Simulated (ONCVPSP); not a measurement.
## Configuration tests for protactinium (Pa) (ONCV)

ONCVPSP 4.0.1 input, shortened (lines: element, Z, core and valence counts, functional; n l f; lmax; l rc ep ncon nbas qcut; lloc lpopt rc5 dvloc0; l nproj debl; icmod fcfact rcfact), PBEsol, scalar-relativistic:

```
  Pa 91.00   13    5  -116133      upf
    1    0    2.00
    2    0    2.00
    2    1    6.00
    3    0    2.00
    3    1    6.00
    3    2   10.00
    4    0    2.00
    4    1    6.00
    4    2   10.00
    4    3   14.00
    5    0    2.00
    5    1    6.00
    5    2   10.00
    5    3    2.00
    6    0    2.00
    6    1    6.00
    6    2    1.00
    7    0    2.00
    3
    0    2.80    0.00    4    8    5.00
    1    1.90    0.00    4    8    3.50
    2    4.00    0.00    4    8    3.60
    3    1.80    0.00    4    9    9.30
    4    3    1.55    4.00
    0    2    2.10
    1    3    1.90
    2    2    1.80
    3    3    0.90
    0    0.00    0.00
```

Energies are relative to the spin-unpolarised reference configuration 5f2 6s2 6p6 6d1 7s2; without spin polarisation the order of configurations can differ from experiment. Not all tests gave a result: 1 of 4 tests not solved or not reliable.

```
valence configuration  charge  ΔE all-electron (eV)  error AE − PS (meV)
  5f2 6s2 6p6 6d1 7s1      +1                 6.628                 -4.3
  5f2 6s2 6p6 6d1 7s0      +2                18.441                  -14
  5f2 6s2 6p6 6d0 7s2      +1                 5.414                 -3.6
```

Levels in the configuration 5f2 6s2 6p6 6d1 7s1:

| level | all-electron (eV) | pseudo (eV) |
| --- | --- | --- |
| 5f | -8.300 | -8.317 |
| 6s | -51.713 | -51.728 |
| 6p | -28.391 | -28.393 |
| 6d | -7.845 | -7.841 |
| 7s | -9.159 | -9.160 |

The ONCVPSP run behind this needed 9.3 s (wall time) on one thread (processor not recorded). The command was `oncvpsp.x < Pa.dat > Pa.out`.
